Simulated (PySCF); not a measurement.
Compound: C₉H₇BCl₂.
Numbering: `[Cl:1][B:2]([Cl:3])[C:4]1=[CH:5][CH2:6][c:7]2[cH:8][cH:9][cH:10][cH:11][c:12]21`

Cartesian coordinates in Å at the PBE0-D3(BJ)/def2-SVP level; atoms count from 1:
```
atom  x, y, z in Å
Cl1    6.4674    3.5621    1.4318
B2     6.5641    1.8721    0.9621
Cl3    8.1785    1.1827    0.8192
C4     5.3178    1.0081    0.6911
C5     5.4091   -0.3158    0.3810
C6     4.0666   -0.9351    0.1839
C7     3.1293    0.2120    0.4173
C8     1.7420    0.2527    0.3722
C9     1.0956    1.4634    0.6301
C10    1.8363    2.6095    0.9266
C11    3.2302    2.5744    0.9739
C12    3.8819    1.3663    0.7183
H13    6.3478   -0.8654    0.2883
H14    3.9028   -1.7727    0.8869
H15    3.9679   -1.3713   -0.8274
H16    1.1631   -0.6449    0.1393
H17    0.0046    1.5145    0.5995
H18    1.3167    3.5500    1.1255
H19    3.7975    3.4757    1.2074
```

NICS = −σ at a ghost point: NICS(0) at the centroid of the ring atoms, NICS(1) 1 Å to either side along the normal of their mean plane, zz for the tensor component along that normal. Level: GIAO PBE0/pcSseg-1 (PySCF, non-relativistic, gas phase) on the PBE0-D3(BJ)/def2-SVP geometry, one conformer.

Ring bond lengths (Å), with Mayer bond orders in brackets: C4–C5 1.363 (1.70), C5–C6 1.491 (1.06), C6–C7 1.500 (1.04), C7–C12 1.410 (1.36), C12–C4 1.480 (1.05); C7–C8 1.389 (1.44), C8–C9 1.397 (1.42), C9–C10 1.396 (1.43), C10–C11 1.395 (1.44), C11–C12 1.396 (1.41), C12–C7 1.410 (1.36).

Question: What do the NICS probes read (ppm)?

Answer: 
```csv
ring,type,NICS(0),"NICS(1), two faces","NICS(1)zz, two faces",rms pucker (Å),"centre to ring atoms, mean (Å)"
C4–C5–C6–C7–C12,"5-membered carbocycle; formal bonds 1 aromatic, 1 double, 3 single",0.2,-4.2 / -4.2,-5.1 / -5.1,0.00,1.23
C7–C8–C9–C10–C11–C12,6-membered carbocycle; formal bonds all aromatic,-8.7,-11.4 / -11.4,-28.1 / -28.1,0.00,1.40
```

Question: What can be read from them?

Answer: 
- C4–C5–C6–C7–C12: mean NICS(1)zz -5.1 ppm, shielded. C6 has four or more neighbours, so the value isn't read as a sign of a π ring current.
- C7–C8–C9–C10–C11–C12: mean NICS(1)zz -28.1 ppm, shielded. For a flat ring without four-coordinate atoms the NICS criterion counts such a value as aromatic, though in fused rings the probe also feels the neighbouring ring.

Question: What does the geometric index give? Use HOMA with the parameters of Krygowski (1993).

Answer: 
- C7–C8–C9–C10–C11–C12: HOMA 0.97 = 1 − EN − GEO, with mean bond length 1.397 Å, EN = α(Ropt − mean)² = 0.022 and GEO = α × variance = 0.011. The geometric and the magnetic index point the same way.

Question: How shielded are the nuclei of the rings and their hydrogens (means over atoms taken as equivalent)?

Answer: 
```csv
atoms,environment,σ isotropic (ppm),"principal values of the symmetric part, first atom (ppm)"
C4,fully substituted alkene carbon,35.6,"-65.6, 30.8, 141.7"
C5,alkene CH carbon,11.5,"-103.2, 0.1, 137.6"
C6,benzylic-type carbon,141.0,"131.8, 133.6, 157.6"
C7,substituted aromatic carbon,36.0,"-54.6, 9.8, 152.7"
C8,aromatic CH carbon,55.5,"-46.1, 41.0, 171.5"
C9,aromatic CH carbon,53.2,"-55.9, 40.8, 174.8"
C10,aromatic CH carbon,51.9,"-58.1, 38.6, 175.2"
C11,aromatic CH carbon,55.2,"-42.1, 33.1, 174.7"
C12,substituted aromatic carbon,35.6,"-58.6, 18.6, 146.9"
H13,vinylic hydrogen,23.13,"20.2, 20.6, 28.6"
H14 (×2),methylene hydrogen,27.63,"22.3, 26.9, 33.8"
H16,aromatic hydrogen,23.65,"19.2, 24.1, 27.7"
H17,aromatic hydrogen,23.84,"20.1, 24.9, 26.5"
H18,aromatic hydrogen,23.73,"19.8, 24.5, 27.0"
```

The list is cut; further classes of hydrogen are left out.

Question: How do the values depend on the level or the medium?

Answer: 
```
                                 level  NICS(0), C4–C5–C6–C7–C12  mean NICS(1)zz, C4–C5–C6–C7–C12  NICS(0), C7–C8–C9–C10–C11–C12  mean NICS(1)zz, C7–C8–C9–C10–C11–C12
                    PBE0/pcSseg-1, gas                       0.2                             -5.1                           -8.7                                 -28.1
                    PBE0/pcSseg-2, gas                       0.3                             -5.2                           -8.5                                 -28.4
        PBE0/pcSseg-1, IEF-PCM benzene                       0.2                             -5.3                           -8.7                                 -28.2
PBE0/pcSseg-1, IEF-PCM dichloromethane                       0.2                             -5.5                           -8.6                                 -28.2
```

The geometry is the same throughout; the continuum's cavity takes Bondi-type radii × 1.2.

Hardware: one thread, Arm Neoverse V1 (aarch64), shared host with 32 logical CPUs at a one-minute load of 11. Cost: 72 s of wall time, 1.4 GiB resident at most. This is the whole shielding run at PBE0/pcSseg-1, SCF included.
